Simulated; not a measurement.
Hs I, configuration [Rn] 5f14 6d6 7s(up 1, down 1).

Method: scalar-relativistic Kohn-Sham, PBEsol, spin-polarised, spherical densities, finite nucleus; open shells are filled with parallel spins first (spin-orbit coupling, left out, can overturn this in heavy ions); Fermi nuclear charge, rms radius 5.97 fm (estimated from 0.836 A^(1/3) + 0.57 fm); computed with a radial shooting solver on a logarithmic mesh with Libxc functionals.

Energy parts (hartree):
| part | energy |
|---|---|
| total | -42515.7204 |
| kinetic | 54594.3344 |
| electron-nucleus | -111819.3947 |
| Hartree | 15336.4096 |
| exchange-correlation | -627.0697 |

Orbitals (lengths in bohr, moments of r in powers of bohr; <r^-3> diverges for s and p1/2; r(90%) holds 90 % of the orbital's charge):
| orbital | occ. | eigenvalue (hartree) | r(90%) | <r^-3> |
|---|---|---|---|---|
| 1s down | 1 | -6396.980 | 0.0199 | - |
| 1s up | 1 | -6396.980 | 0.0199 | - |
| 2s up | 1 | -1279.102 | 0.0696 | - |
| 2s down | 1 | -1279.098 | 0.0696 | - |
| 2p up | 3 | -985.7828 | 0.0717 | 97400 |
| 2p down | 3 | -985.7795 | 0.0717 | 97400 |
| 3s up | 1 | -339.0701 | 0.169 | - |
| 3s down | 1 | -339.0687 | 0.169 | - |
| 3p up | 3 | -260.3509 | 0.185 | 25220 |
| 3p down | 3 | -260.3495 | 0.185 | 25220 |
| 3d up | 5 | -208.6879 | 0.175 | 2337 |
| 3d down | 5 | -208.6854 | 0.175 | 2337 |
| 4s up | 1 | -94.59187 | 0.350 | - |
| 4s down | 1 | -94.58892 | 0.350 | - |
| 4p up | 3 | -69.07371 | 0.392 | 7197 |
| 4p down | 3 | -69.07099 | 0.392 | 7197 |
| 4d up | 5 | -49.39857 | 0.413 | 625.4 |
| 4d down | 5 | -49.39536 | 0.413 | 625.4 |
| 4f up | 7 | -30.56459 | 0.408 | 146.4 |
| 4f down | 7 | -30.56154 | 0.408 | 146.4 |
| 5s up | 1 | -23.43672 | 0.685 | - |
| 5s down | 1 | -23.42979 | 0.685 | - |
| 5p up | 3 | -15.03566 | 0.793 | 1994 |
| 5p down | 3 | -15.02956 | 0.793 | 1993 |
| 5d up | 5 | -8.01116 | 0.920 | 150.2 |
| 5d down | 5 | -8.00497 | 0.919 | 150.2 |
| 6s up | 1 | -3.85597 | 1.45 | - |
| 6s down | 1 | -3.82469 | 1.44 | - |
| 6p up | 3 | -1.75641 | 1.86 | 349.8 |
| 6p down | 3 | -1.69648 | 1.85 | 358.5 |
| 5f up | 7 | -1.57766 | 1.23 | 23.30 |
| 5f down | 7 | -1.56260 | 1.22 | 23.48 |
| 7s up | 1 | -0.30792 | 4.00 | - |
| 7s down | 1 | -0.24679 | 4.24 | - |
| 6d up | 5 | -0.22070 | 3.19 | 12.24 |
| 6d down | 1 | -0.14432 | 3.41 | 11.85 |

The highest occupied level is 6d down at -3.927 eV. The electron density at the nucleus is 2.816e+07 e/bohr^3 (large components only).

Run on one thread of a shared host, so times are rough (Arm Neoverse N1): 0.49 s of CPU time, 0.49 s wall, 15 iterations on 2440 mesh points.
